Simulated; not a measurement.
GaCp* (C₁₀H₁₅Ga), relaxed as a singlet with RKS PBE-D4/def2-SVP, starting from the GFN2-xTB geometry. Force threshold 0.03 eV/Å.

Start:

| atom | x (Å) | y (Å) | z (Å) |
| --- | --- | --- | --- |
| Ga1 | 0.392 | -1.125 | -1.889 |
| C2 | -1.128 | -2.154 | 1.166 |
| C3 | -0.487 | -1.013 | 0.436 |
| C4 | 0.881 | -0.651 | 0.506 |
| C5 | 1.929 | -1.356 | 1.312 |
| C6 | 1.046 | 0.573 | -0.189 |
| C7 | 2.297 | 1.395 | -0.240 |
| C8 | -0.221 | 0.968 | -0.688 |
| C9 | -0.527 | 2.273 | -1.355 |
| C10 | -1.169 | -0.012 | -0.301 |
| C11 | -2.652 | 0.074 | -0.490 |
| H12 | -1.421 | -1.846 | 2.172 |
| H13 | -0.441 | -2.994 | 1.259 |
| H14 | -2.023 | -2.497 | 0.647 |
| H15 | 2.925 | -1.163 | 0.913 |
| H16 | 1.763 | -2.433 | 1.313 |
| H17 | 1.910 | -1.013 | 2.349 |
| H18 | 2.344 | 1.978 | -1.160 |
| H19 | 2.332 | 2.091 | 0.600 |
| H20 | 3.184 | 0.764 | -0.189 |
| H21 | 0.314 | 2.610 | -1.961 |
| H22 | -0.733 | 3.045 | -0.610 |
| H23 | -1.401 | 2.188 | -2.000 |
| H24 | -2.900 | 0.641 | -1.387 |
| H25 | -3.118 | 0.573 | 0.362 |
| H26 | -3.094 | -0.918 | -0.579 |

```
step  energy (eV)  largest force component (eV/Å)  SCF passes
   1  -62957.8929                           0.884          23
   2  -62958.0631                           0.328          20
   3  -62958.0789                           0.049          20
   4  -62958.0792                           0.012          22
```

Force components are those of the run's own axes.

End:

| atom | x (Å) | y (Å) | z (Å) |
| --- | --- | --- | --- |
| Ga1 | 0.3686 | -1.0555 | -1.7726 |
| C2 | -1.1373 | -2.1854 | 1.1620 |
| C3 | -0.5059 | -0.9976 | 0.4958 |
| C4 | 0.8833 | -0.6298 | 0.5668 |
| C5 | 1.9507 | -1.3702 | 1.3191 |
| C6 | 1.0506 | 0.6128 | -0.1388 |
| C7 | 2.3234 | 1.4003 | -0.2534 |
| C8 | -0.2355 | 1.0134 | -0.6450 |
| C9 | -0.5325 | 2.2898 | -1.3771 |
| C10 | -1.1977 | 0.0185 | -0.2520 |
| C11 | -2.6768 | 0.0726 | -0.5024 |
| H12 | -1.4629 | -1.9418 | 2.1976 |
| H13 | -0.4357 | -3.0400 | 1.2374 |
| H14 | -2.0351 | -2.5381 | 0.6163 |
| H15 | 2.9574 | -1.1926 | 0.8913 |
| H16 | 1.7766 | -2.4649 | 1.3173 |
| H17 | 1.9897 | -1.0508 | 2.3841 |
| H18 | 2.3676 | 1.9822 | -1.1957 |
| H19 | 2.4243 | 2.1288 | 0.5814 |
| H20 | 3.2187 | 0.7480 | -0.2229 |
| H21 | 0.3238 | 2.6204 | -1.9984 |
| H22 | -0.7576 | 3.1183 | -0.6696 |
| H23 | -1.4100 | 2.1892 | -2.0464 |
| H24 | -2.9196 | 0.6291 | -1.4294 |
| H25 | -3.2092 | 0.5824 | 0.3308 |
| H26 | -3.1191 | -0.9394 | -0.5961 |

By distances, no bond broke or formed. The bond that changes most is Ga1–C6, from 2.49 to 2.43 Å (atoms count from 1).

No frequencies were taken in this run, so the end may be a saddle point.

Run time 17 s (4 threads of Arm Neoverse V2 on a shared host).
